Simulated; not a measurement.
Geometry (Å), basis def2-TZVPPD:
```xyz
6

Si     0.00714     1.04996     0.80958
H     -0.41841     1.86076    -0.40815
Si     0.01975    -0.90056    -0.58375
H      0.97688    -0.69981    -1.70695
H     -1.33627    -1.10126    -1.16590
H      0.40128    -2.15120     0.11944
```

Output of a run of the program:

```
WARN dft: RAYON_NUM_THREADS=1 ignored (pool sized by the plan → 1); use --threads N
Functional definition: HF
integrals: 0.09 GiB planned
328 factors; integrals over basis functions are off by at most 1.2e0 eV
434 factors; integrals over basis functions are off by at most 7.0e-1 eV
mean field: 0.32 GiB planned
mean field evaluation 1: about -15785.1857 eV, gradient 1.2e1 eV
mean field evaluation 2: about -15786.1351 eV, gradient 4.2e0 eV
mean field evaluation 4: about -15786.2793 eV, gradient 3.2e-1 eV
mean field evaluation 8: about -15786.2805 eV, gradient 2.4e-6 eV
mean field -15786.28046822 eV, -580.1351068818 hartree, gradient 2.4e-6 eV, S^2 0.000000; 0 other end points of the search recorded, 0 dependent functions left out; unrestricted orbitals would lower it
10 core orbitals not correlated
reference -15786.28046822 eV, -580.1351068818 hartree; 6, 6 occupied and 148, 148 virtual orbitals, 434 factors
second order -6.34142206 eV of doubles, -0.00000000 eV of singles
Total energy: -15792.62189028 eV, -580.3681498442 hartree
```

Question: Write an input that produces this run.

Answer: Several could match; the one computed here: 
```yaml
crystal:
  periodic: [false, false, false]
  atoms:
    - {symbol: Si, position_ang: [0.00714127, 1.04995696, 0.80957954]}
    - {symbol: H, position_ang: [-0.41840924, 1.86076314, -0.40814884]}
    - {symbol: Si, position_ang: [0.01975272, -0.90056355, -0.58375403]}
    - {symbol: H, position_ang: [0.97687736, -0.69981080, -1.70695297]}
    - {symbol: H, position_ang: [-1.33626862, -1.10126450, -1.16589692]}
    - {symbol: H, position_ang: [0.40128468, -2.15119550, 0.11944169]}
basis:
  gaussian:
    orbitals: def2-TZVPPD.json
    fitting: {mean_field: def2-universal-jkfit, correlation: def2-TZVPPD-RIFIT.json}
magnetization: {spin_polarized: false}
correlation: {method: mp2, electrons: outside_noble_gas}
``` A basis named .json is the Basis Set Exchange file of that set.

Keys are those of the program.
